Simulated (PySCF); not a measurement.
Isomers of C3H7NOSi. Theory: PBE0-D3(BJ)/def2-SVP geometry optimisation, gas phase in PySCF 2.14.0. One conformer each; no zero-point energy, no entropy. No frequencies were run at this level. Point groups hold within 0.08 Å.

Question: Rank from lowest to highest electronic energy at this level (kcal/mol).
A. `[O:1]=[CH:2][CH2:3]/[CH:4]=[N:5]\[SiH3:6]` with O1–C2–C3–C4 -119°, C2–C3–C4–N5 -87°
B. `[O:1]=[C:2]1[CH2:3][CH2:4][NH:5][SiH2:6]1` with O1–C2–C3–C4 -156°, C2–C3–C4–N5 -35°, C3–C4–N5–Si6 31°, C4–N5–Si6–C2 -14°
C. `[CH3:1][O:2][Si@H:3]([CH3:4])[C:5]#[N:6]` with C1–O2–Si3–C4 174°
D. `[CH3:1][O:2][SiH2:3][CH2:4][C:5]#[N:6]` with C1–O2–Si3–C4 -179°, O2–Si3–C4–C5 -179°
E. `[CH2:1]=[CH:2][SiH2:3][C:4]([NH2:5])=[O:6]` with C1–C2–Si3–C4 -102°, C2–Si3–C4–N5 13°, Si3–C4–N5–H 0° and 178°

Answer: C (0.0), D (12.1), B (14.3), E (24.5), A (37.5).

As drawn, the lowest has a C≡N group, an Si–O bond and an Si–C bond, which the highest lacks; the highest has a C=O bond and a C=N bond, which the lowest lacks. Neighbours under 2.5 kcal/mol apart (CO[SiH2]CC#N and O=C1CCN[SiH2]1) can change places with a better method, another conformer or zero-point energy.

```csv
SMILES,E (Eh),E rel (kcal/mol),dipole (D),point group,"A, B, C (MHz)"
CO[Si@H](C)C#N,-537.35091,0.0,3.13,C1,"3076, 2516, 1512"
CO[SiH2]CC#N,-537.33162,12.1,4.51,Cs,"14484, 1135, 1081"
O=C1CCN[SiH2]1,-537.32808,14.3,3.41,C1,"4154, 3019, 1853"
C=C[SiH2]C(N)=O,-537.31188,24.5,4.22,C1,"5600, 1692, 1387"
O=CC/C=N\[SiH3],-537.29114,37.5,1.55,C1,"6873, 1312, 1195"
```

Cost: 5 timed runs behind this (PBE0-D3(BJ)/def2-SVP geometry optimisation; inputs of 13 atoms) took 40 s to 2.9 min of wall time each (median 67 s), on one thread of various Arm Neoverse and Intel Xeon processors (where recorded). Some hosts were shared with other jobs, which can slow a run.
